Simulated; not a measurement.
Values are calculated unless marked as measured or tabulated.
Species: the dysprosium ion Dy+. Configuration: [Xe] 4f10 6s1 (the NIST ground configuration). Level of theory: Dirac Kohn-Sham, LDA (Slater exchange, VWN5 correlation), spin-unpolarised, spherical densities, finite nucleus; open shells fill j = l - 1/2 first; Fermi nuclear charge, rms radius 5.2218 fm (a radial shooting solver on a logarithmic mesh with Libxc functionals).

Unscreened Slater integrals over Kohn-Sham orbitals (hartree). Large and small components are both included. Empty in this configuration: 5d3/2.

integral,value
"F0(6s1/2,6s1/2)",0.24531
"F0(6s1/2,4f7/2)",0.31859
"G3(6s1/2,4f7/2)",0.013012
"F0(6s1/2,4f5/2)",0.31904
"G3(6s1/2,4f5/2)",0.012458
"F0(6s1/2,5p3/2)",0.30405
"G1(6s1/2,5p3/2)",0.026334
"F0(6s1/2,5d3/2)",0.27382
"G2(6s1/2,5d3/2)",0.096703
"F0(4f7/2,4f7/2)",1.0759
"F2(4f7/2,4f7/2)",0.49305
"F4(4f7/2,4f7/2)",0.30602
"F6(4f7/2,4f7/2)",0.21926
"F0(4f7/2,4f5/2)",1.0867
"F2(4f7/2,4f5/2)",0.49878
"F4(4f7/2,4f5/2)",0.30973
"G2(4f7/2,4f5/2)",0.49760
"G4(4f7/2,4f5/2)",0.30903
"G6(4f7/2,4f5/2)",0.22146
"F0(4f7/2,5p3/2)",0.68187
"F2(4f7/2,5p3/2)",0.23283
"G2(4f7/2,5p3/2)",0.12907
"G4(4f7/2,5p3/2)",0.097074
"F0(4f7/2,5d3/2)",0.44043
"F2(4f7/2,5d3/2)",0.099773
"G3(4f7/2,5d3/2)",0.041009
"G5(4f7/2,5d3/2)",0.030054
"F0(4f5/2,4f5/2)",1.0977
"F2(4f5/2,4f5/2)",0.50472
"F4(4f5/2,4f5/2)",0.31357
"F0(4f5/2,5p3/2)",0.68500
"F2(4f5/2,5p3/2)",0.23110
"G2(4f5/2,5p3/2)",0.12568
"G4(4f5/2,5p3/2)",0.094966
"F0(4f5/2,5d3/2)",0.44145
"F2(4f5/2,5d3/2)",0.097978
"G1(4f5/2,5d3/2)",0.053877
"G3(4f5/2,5d3/2)",0.039318
"F0(5p3/2,5p3/2)",0.57112
"F2(5p3/2,5p3/2)",0.30533
"F0(5p3/2,5d3/2)",0.40864
"F2(5p3/2,5d3/2)",0.18009
"G1(5p3/2,5d3/2)",0.20473
"G3(5p3/2,5d3/2)",0.12384
"F0(5d3/2,5d3/2)",0.33398
"F2(5d3/2,5d3/2)",0.16523

Cost: the calculation behind this needed 0.25 s (wall time) on one thread (processor not recorded).
